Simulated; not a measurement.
Values are calculated unless marked as measured or tabulated.
Task: Species: the protactinium ion Pa4+. Configuration: [Rn] 5f1. Code: a radial shooting solver on a logarithmic mesh with Libxc functionals. Model: Dirac Kohn-Sham, Wu-Cohen GGA, spin-unpolarised, spherical densities, finite nucleus; open shells fill j = l - 1/2 first; Fermi nuclear charge, rms radius 5.6995 fm.

Spin-orbit splittings of the eigenvalues, e(l+1/2) - e(l-1/2), with zeta = 2 splitting/(2l+1) and mean radii in bohr:

shell  occ.  splitting (eV)  zeta (eV)  <r> j=l-1/2  <r> j=l+1/2
2p        6            3625       2417      0.04660      0.05669
3p        6           832.7      555.1       0.1406       0.1588
3d       10           170.0      67.99       0.1370       0.1424
4p        6           215.9      143.9       0.3242       0.3605
4d       10           39.84      15.94       0.3579       0.3688
4f       14           10.27      2.935       0.3596       0.3651
5p        6           50.43      33.62       0.7109       0.7896
5d       10           7.483      2.993       0.8879       0.9158
5f        1          0.8508     0.2431        1.377        1.403
6p        6           9.164      6.110        1.632        1.821
6d        0          0.9926     0.3970        2.348        2.414
7p        0               ?          ?        3.480        3.781

Estimate the 7p splitting.

Result: 2.200 eV (zeta = 1.467 eV).

Time and hardware: the calculation behind this took 0.28 s of wall time on one thread (processor not recorded).
